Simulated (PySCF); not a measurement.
Choosing a molecule for a target property.

All species are isolated and taken at one optimised geometry, non-relativistic unless stated. Electronic properties by PySCF.

Dipoles, sizes and rotational constants follow the conformer. The torsions of the flexible species, by atom-mapped SMILES:
- `[CH3:1][N:2]([S:3](=[O:4])(=[O:5])[F:6])[S:7](=[O:8])(=[O:9])[C:10]([F:11])([F:12])[F:13]`: C1–N2–S3–O4 -150°, C1–N2–S7–O8 -140°, N2–S7–C10–F11 -126°
- `[CH3:1][C:2]#[C:3][SiH2:4][n:5]1[cH:6][cH:7][cH:8][cH:9]1`: C3–Si4–N5–C6 123°
- `[CH3:1]/[CH:2]=[CH:3]\[C+:4]([CH3:5])[CH2:6][F:7]`: C2–C3–C4–C5 -2°, C3–C4–C6–F7 -2°
- `[CH2:1]=[CH:2][n:3]1[n:4][c:5]([CH3:6])[c:7]([C:8]([F:9])([F:10])[F:11])[n:12]1`: C1–C2–N3–N4 180°, C5–C7–C8–F9 180°
- `[CH3:1][C@H:2]([C:3]#[N:4])[O:5][C:6]([CH3:7])([CH3:8])[CH3:9]`: C1–C2–O5–C6 -155°, C2–O5–C6–C7 -174°

**Question.** Wanted: smallest rotational constant above 1 GHz (GFN2-xTB) and HOMO–LUMO gap below 6.3 eV (PBE0/pcSseg-1), at GFN2-xTB geometries. Which candidate meets both?
A. `FC(F)(S(=O)(N(S(=O)(=O)F)C)=O)F`
B. `o1ccc(C)c1C`
C. `CC#C[SiH2]n1cccc1`
D. `C/C=C\[C+](C)CF`

**Answer.** D. Computed values:
```
                        species  smallest rotational constant  HOMO–LUMO gap
FC(F)(S(=O)(N(S(=O)(=O)F)C)=O)F                     0.535 GHz        9.51 eV
              CC#C[SiH2]n1cccc1                     0.617 GHz        5.88 eV
                C/C=C\[C+](C)CF                     1.208 GHz        5.08 eV
                    o1ccc(C)c1C                     1.762 GHz        6.77 eV
```

**Question.** Wanted: HOMO energy below -9 eV (PBE0/pcSseg-1) and dipole moment above 2 D (PBE0/pcSseg-1), at GFN2-xTB geometries. Which candidate meets both?
A. `Cc1ccoc1C`
B. `CN(S(=O)(=O)F)S(=O)(=O)C(F)(F)F`
C. `C[C@H](C#N)OC(C)(C)C`
D. `C=Cn1nc(C)c(C(F)(F)F)n1`

**Answer.** B. Computed values:
| species | HOMO energy | dipole moment |
| --- | --- | --- |
| CN(S(=O)(=O)F)S(=O)(=O)C(F)(F)F | -9.72 eV | 3.41 D |
| C[C@H](C#N)OC(C)(C)C | -8.05 eV | 3.74 D |
| C=Cn1nc(C)c(C(F)(F)F)n1 | -7.38 eV | 2.38 D |
| Cc1ccoc1C | -6.08 eV | 0.88 D |

Time and hardware: 6 timed runs behind this (PBE0/pcSseg-1 NMR shielding; inputs of 15 to 22 atoms) took 17 to 95 s of wall time each (median 53 s), on one thread of AMD EPYC or Arm Neoverse V1 (where recorded). Some hosts were shared, so the times are rough.
